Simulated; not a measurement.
Species: C₄H₁₀N (charge 0, doublet). It need not be the lowest isomer of its formula. 
Geometry from a B3LYP-D3(BJ)/def2-TZVP optimisation:
```xyz
15

C      2.3759    -0.7073    -0.1009
C      1.2525     0.3134    -0.0015
N     -0.0423    -0.3065    -0.0222
C     -1.1214     0.6360     0.0704
C     -2.4801    -0.0473     0.0462
H      2.3276    -1.4102     0.7318
H      2.2924    -1.2778    -1.0268
H      3.3510    -0.2168    -0.0835
H      1.3233     1.0430    -0.8256
H      1.3583     0.9116     0.9189
H     -1.0089     1.2334     0.9906
H     -1.0439     1.3647    -0.7539
H     -2.5716    -0.7443     0.8802
H     -2.6069    -0.6119    -0.8784
H     -3.2863     0.6854     0.1175
```
Charge 0, spin multiplicity 2.

Atomisation energy built up term by term with the program (kcal/mol; UHF references for open shells; valence terms freeze the core; atomic spin-orbit terms are left out). CBS(X,Y): correlation extrapolated as X^-3; Hartree-Fock from the larger set.

```tsv
term	basis	kcal/mol
Hartree-Fock	cc-pVQZ	1014.69
CCSD correlation	CBS(cc-pVTZ,cc-pVQZ)	325.53
(T)	CBS(cc-pVTZ,cc-pVQZ)	17.88
core correlation	cc-pwCVTZ	4.98
scalar relativity (X2C)	cc-pVTZ-DK against cc-pVTZ	-0.94
sum: De		1362.1
```

(T) makes 1.3 % of the CCSD(T) atomisation energy; under 5 % is typical of single-reference molecules.
